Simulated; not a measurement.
The numbers below are computed, except where a source is named.
The neptunium ion Np84+, 9 electrons, occupied as 1s1 2s2 2p5 3s1 (not the ground configuration). Code: a radial shooting solver on a logarithmic mesh with Libxc functionals. Model: scalar-relativistic Kohn-Sham, HCTH/407, spin-polarised, spherical densities, finite nucleus; open shells are filled with parallel spins first (spin-orbit coupling, left out, can overturn this in heavy ions); Fermi nuclear charge, rms radius 5.7436 fm.

Normalised radial functions P(r) = r R(r), r in bohr:

```
   r/bohr * 2s down (the largest magnitude, 4.42, reaches the edge; | marks zero)
0.0008225                             |      *
0.0009127                             |      *
 0.001013                             |       *
 0.001133                             |       *
 0.001257                             |        *
 0.001395                             |        *
 0.001547                             |         *
 0.001731                             |         *
 0.001921                             |          *
 0.002131                             |           *
 0.002365                             |           *
 0.002645                             |            *
 0.002935                             |            *
 0.003256                             |             *
 0.003613                             |             *
 0.004042                             |              *
 0.004485                             |              *
 0.004976                             |              *
 0.005521                             |              *
 0.006127                             |              *
 0.006853                             |             *
 0.007604                             |             *
 0.008437                             |            *
 0.009362                             |           *
  0.01047                             |         *
  0.01162                             |       *
  0.01289                             |     *
  0.01431                             |   *
    0.016                             |*
  0.01775                          *  |
   0.0197                       *     |
  0.02186                    *        |
  0.02445                *            |
  0.02713            *                |
   0.0301         *                   |
   0.0334      *                      |
  0.03736    *                        |
  0.04146   *                         |
    0.046  *                          |
  0.05104  *                          |
  0.05664   *                         |
  0.06335      *                      |
  0.07029        *                    |
  0.07799           *                 |
  0.08654               *             |
   0.0968                  *          |
   0.1074                     *       |
   0.1192                       *     |
   0.1322                         *   |
   0.1479                           * |
   0.1641                            *|
   0.1821                            *|
   0.2021                             *
    0.226                             *
   0.2508                             *
   0.2783                             *
   0.3088                             *
   0.3454                             *
   0.3832                             *
   0.4252                             *
```

2s down: eigenvalue -31341 eV, 1 radial node at r = 0.0163 bohr, <r> = 0.0551 bohr, 90 % of the charge inside 0.0858 bohr.

The calculation behind this needed 0.11 s (wall time) on one thread (processor not recorded).
